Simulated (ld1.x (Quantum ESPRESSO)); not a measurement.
## Logarithmic derivatives: cobalt (Co), TM

Co, norm-conserving Troullier–Martins (Kleinman–Bylander form), made with ld1.x (Quantum ESPRESSO) 7.5 (PBE, scalar-relativistic). Core [Ar], reference 3d7 4s2 4p0. Waves: 4s (bound): rc 2.30 bohr; 3d (bound): rc 0.80 bohr; 4p (bound, empty): rc 3.45 bohr. Local part: the p channel. Core correction: Bessel-smoothed model core, default radius (core density twice the valence density).

The phase is arctan(r·u′/u) with u = r·R(r), unwrapped; energies in Ry, scanned from -3 to 5 Ry. A pole is an energy at which the radial function vanishes at the test radius. The pseudo phase is shifted by a multiple of π to meet the all-electron one at the reference energy, and phase errors are pseudo minus all-electron; the curves can meet again beyond the range given. Levels narrower than the energy grid can be missing from the lists of poles.

For each channel, where are the poles, and over which energies does the pseudopotential scatter like the atom?

```csv
channel,radius (bohr),reference energy (Ry),"poles, all-electron","poles, pseudo",unbroken range about the reference energy with phases within 0.05 rad,phase error 1 Ry above the reference energy (rad)
s,3.75,-0.40,"-0.05, 3.25","-0.04, 3.77",below 1.0,+0.012
p,3.75,-0.09,"0.57, 3.96","0.56, 3.47",below 1.4,-0.011
d,3.75,-0.60,"-0.58, 1.70","-0.58, 2.01",below 0.3,+0.100
```

Note: ghost state, extra bound levels that the all-electron valence spectrum of the same l lacks: s at -195.8 eV. A true bound ghost makes a file unfit for plane-wave use.

Phases in the s channel:

```tsv
E (Ry)	all-electron	pseudo
-3.00	1.405	1.405
-2.52	1.387	1.387
-2.04	1.359	1.359
-1.56	1.314	1.314
-1.08	1.208	1.209
-0.60	0.460	0.462
-0.12	-1.522	-1.521
0.36	-1.738	-1.732
0.84	-1.952	-1.924
1.32	-2.878	-2.570
1.80	-4.303	-4.137
2.28	-4.558	-4.494
2.76	-4.654	-4.608
3.24	-4.711	-4.668
3.72	-4.758	-4.709
4.20	-4.808	-4.742
4.68	-4.883	-4.774
```

The calculation behind this took 1.3 s (wall time) on one thread (processor not recorded).
